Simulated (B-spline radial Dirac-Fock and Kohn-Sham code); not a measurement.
Level of theory: Dirac-Fock ΔSCF + Breit + QED; a radial B-spline solver. Free neutral atoms.

Question: Order these X-ray lines by photon energy, lowest first.
A. Ra Kα2
B. Pb Kβ3
C. Pa Kβ3
D. Lr Kβ2'
E. Hg Kα1
F. Os Kβ2'

Answer: E (70814.0 eV), F (73392.3 eV), B (84439.9 eV), A (85425.0 eV), C (107582.5 eV), D (151431.0 eV).

Values without a named source are computed, but for edge energies of neutral atoms, which are taken from tables.
